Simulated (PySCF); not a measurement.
Species: 3-chlorobenzylamine, C7H8ClN.
Bonds: N1–C2, C2–C3, C3–C4 (aromatic), C4–C5 (aromatic), C5–C6 (aromatic), C6–C7 (aromatic), C7–Cl8, C7–C9 (aromatic), C3–C9 (aromatic). Hydrogens: H10, H11 on N1; H12, H13 on C2; H14 on C4; H15 on C5; H16 on C6; H17 on C9.

Computed by this run: PySCF, PBE0-D3(BJ)/def2-SVP geometry optimisation, gas phase; density fitting, grid level 2; the optimiser is geomeTRIC in internal coordinates, started from a GFN2-xTB structure.

Geometry at step 0:
```
atom  x, y, z in Å
N1     -2.6868   -0.0658    0.5652
C2     -1.7977   -0.0751   -0.5901
C3     -0.3379    0.0052   -0.2106
C4      0.2862    1.2367   -0.0491
C5      1.6021    1.3083    0.3725
C6      2.3157    0.1541    0.6450
C7      1.6897   -1.0719    0.4904
Cl8     2.5671   -2.5252    0.8293
C9      0.3741   -1.1548    0.0684
H10    -2.4808   -0.8550    1.1692
H11    -2.5429    0.7796    1.1082
H12    -2.0697    0.7759   -1.2200
H13    -1.9934   -0.9950   -1.1467
H14    -0.2613    2.1441   -0.2604
H15     2.0795    2.2696    0.4901
H16     3.3428    0.2019    0.9699
H17    -0.0938   -2.1208   -0.0481
```

Task: What forces act on the atoms?

Result: 
| atom | Fx (eV/Å) | Fy (eV/Å) | Fz (eV/Å) |
| --- | --- | --- | --- |
| N1 | -0.204 | -0.023 | -0.373 |
| C2 | -0.035 | 0.034 | 0.799 |
| C3 | -0.421 | -0.015 | -0.263 |
| C4 | 0.015 | -0.018 | -0.031 |
| C5 | -0.029 | -0.018 | 0.019 |
| C6 | 0.053 | 0.037 | 0.013 |
| C7 | 0.181 | -0.302 | 0.097 |
| Cl8 | 0.061 | -0.098 | 0.018 |
| C9 | 0.007 | 0.068 | -0.042 |
| H10 | 0.060 | -0.021 | 0.156 |
| H11 | 0.059 | 0.037 | 0.150 |
| H12 | -0.009 | 0.136 | -0.289 |
| H13 | -0.004 | -0.167 | -0.282 |
| H14 | -0.244 | 0.400 | -0.114 |
| H15 | 0.228 | 0.420 | 0.050 |
| H16 | 0.448 | -0.021 | 0.147 |
| H17 | -0.167 | -0.447 | -0.056 |

The largest, 0.80 eV/Å, acts on C2; the rms over all components is 0.217 eV/Å. The forces sum to zero within rounding, as they must for an isolated molecule in no field.

Task: Give the force on C2 in Eh/bohr and in nN.

Result: 0.800 eV/Å ÷ 51.422 = 0.01556 Eh/bohr, and 0.800 eV/Å × 1.602 = 1.28 nN.

Task: How far is this geometry from the end of the optimisation?

Result: 0.040 eV above it, and 0.026 Å rms away after alignment. The bonds farthest from their final lengths, with half the difference of the two atoms' forces along the bond (positive lengthens):

| bond | now (Å) | final (Å) | force along bond (eV/Å) |
| --- | --- | --- | --- |
| C4–H14 | 1.081 | 1.094 | +0.25 |
| C9–H17 | 1.080 | 1.093 | +0.27 |
| C5–H15 | 1.080 | 1.093 | +0.25 |
| C6–H16 | 1.078 | 1.091 | +0.21 |
| C4–C5 | 1.384 | 1.393 | -0.01 |
| C3–C4 | 1.390 | 1.399 | +0.11 |

The angle farthest from its final value is H12–C2–H13, 108.5° against 106.2°.

Of the 4 listed bonds off by 0.010 Å or more, this force points towards the final length in 4.

What follows is the cost of the whole optimisation. On one thread of an Arm Neoverse V1, no GPU, shared host with 32 logical CPUs at a one-minute load of 7.4, this took 68 s of wall time and 0.79 GiB of memory at its peak.
